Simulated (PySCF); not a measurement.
The PySCF input:
```python
from pyscf import gto, scf, dft

mol = gto.Mole()
mol.atom = '''
    C     0.003341    0.001255   -1.237556
    C    -0.000401   -0.000151    0.148583
    N    -0.003502   -0.001315    1.296926
    H     0.008400    1.030122   -1.613517
    H     0.893030   -0.516106   -1.612697
    H    -0.888352   -0.509103   -1.617500
    H    -0.006208   -0.002332    2.299072
'''
mol.basis = 'def2-svp'
mol.charge = 1
mol.spin = 0
mol.verbose = 3
mol.build()

mf = dft.RKS(mol)
mf.xc = 'wb97m_v'
mf = mf.density_fit(auxbasis='def2-universal-jkfit')
mf.kernel()
```

Q: What does this run give for the Mulliken (on the basis functions themselves) charges in atom order, total energy, HOMO energy, number of basis functions, nuclear repulsion energy?

A: 
* **Mulliken (on the basis functions themselves) charges in atom order**: C1 0.06, C2 0.05, N3 0.18, H4 0.15, H5 0.15, H6 0.15, H7 0.25
* **total energy**: -132.9009 Eh
* **HOMO energy**: -19.51 eV
* **number of basis functions**: 62
* **nuclear repulsion energy**: 66.1817 Eh
